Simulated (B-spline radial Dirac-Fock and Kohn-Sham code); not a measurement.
# X-ray emission lines of Fr¹⁵⁺

System: Fr¹⁵⁺ in the configuration [Xe] 4f14 5d4.

Calculated with a radial atomic solver, using multi-electron Dirac-Fock with separately optimised hole states, Breit and Lamb-shift corrections added in first order. A line energy is the difference of two single-hole energies; the list is a selection of electric-dipole transitions between resolved j subshells. Correlation and solid-state effects are left out.

| line | energy (eV) | wavelength (Å) |
| --- | --- | --- |
| Kβ2' | 100296.2 | 0.12362 |
| Kβ2'' | 100127.4 | 0.12383 |
| Kβ1 | 97467.4 | 0.12721 |
| Kβ3 | 96808.2 | 0.12807 |
| Kα1 | 86100.5 | 0.14400 |
| Kα2 | 83224.8 | 0.14897 |
| Lγ4 | 18534.9 | 0.66892 |
| Lγ3 | 17810.6 | 0.69613 |
| Lγ2 | 17641.8 | 0.70279 |
| Lγ1 | 17309.9 | 0.71626 |
| Lγ5 | 16755.1 | 0.73998 |
| Lβ3 | 14981.8 | 0.82757 |
| Lβ7 | 14819.5 | 0.83663 |
| Lβ1 | 14773.5 | 0.83923 |
| Lβ2 | 14465.7 | 0.85709 |
| Lβ15 | 14434.2 | 0.85896 |
| Lβ4 | 14322.6 | 0.86566 |
| Lβ6 | 13879.5 | 0.89329 |
| Lη | 13251.4 | 0.93563 |
| Lα1 | 12033.2 | 1.0304 |
| Lα2 | 11897.8 | 1.0421 |
| Lℓ | 10375.7 | 1.1949 |
| Mγ | 3098.8 | 4.0010 |
| Mβ | 2880.8 | 4.3038 |
| Mα1 | 2753.0 | 4.5037 |
| Mα2 | 2745.5 | 4.5159 |
| Mζ1 | 2162.5 | 5.7334 |
| Mζ2 | 2129.1 | 5.8234 |
